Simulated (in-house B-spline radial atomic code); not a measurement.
**wB97X excitations of Sg VII (Sg6+)**

Method: wB97X. Computed with an all-electron radial atomic-structure program (B-spline basis): linear response of the closed shell [Rn] 5f14 with the functional's adiabatic kernel; scalar-relativistic (spin-free one-electron X2C), finite nucleus, no spin-orbit coupling, no double excitations, S, P, D and F terms only; shells from n = 4 respond. Only terms of natural parity with L up to 3 were computed.

Spin-orbit coupling is strong here, so these LS terms don't match observed levels.

Command:
```bash
python run_td.py task.json out
```
Settings (radii: box in bohr, nucleus in fm):
```
Z                        106
electrons                100
configuration            [Rn] 5f14
hamiltonian              x2c
method                   wb97x
box_radius               14.35
rms_radius               5.96664
intervals                69
```

Run time, properties included: 9.1 s on 1 thread of Intel(R) Xeon(R) Platinum 8259CL CPU @ 2.50GHz (Skylake/Cascade Lake), on a shared host.

The lowest states, in the order of their Tamm-Dancoff energies; the method's threshold (minus the highest occupied level) is 104.03 eV. Labels give the largest channel, * marks a mixed state, and oscillator strengths are full-response dipole values. Semilocal kernels can invert the small singlet-triplet splittings of Rydberg terms. Energies in eV:

```tsv
state	full response	Tamm-Dancoff	oscillator strength
5f → 6d 3P	?	?	-
5f → 6d 3F	34.66	34.70	-
5f → 6d 1F	35.42	35.43	-
5f → 6d 1P	36.69	36.89	0.235
5f → 7s 3F	40.26	40.27	-
5f → 7s 1F	40.46	40.47	-
6p → 6d 3P	42.90	42.97	-
6p → 6d 3F	43.32	43.38	-
6p → 6d 1F	44.99	45.04	-
6p → 7s 3P	?	?	-
```

**Question.** Where does 5f → 6d 3P lie?

**Answer.** At 33.97 eV in full response, 34.04 eV in Tamm-Dancoff.

**Question.** Where does 6p → 7s 3P lie?

**Answer.** At 49.30 eV in full response, 49.31 eV in Tamm-Dancoff.

**Question.** How large is the singlet-triplet splitting of 5f → 6d (F terms) in Tamm-Dancoff?

**Answer.** 0.735 eV, from the unrounded values.

**Question.** What polarisabilities and dispersion coefficient does the method give?

**Answer.** Dipole 2.939 bohr³, quadrupole 3.739 bohr⁵, C6 16.3 hartree·bohr⁶ for two such species.
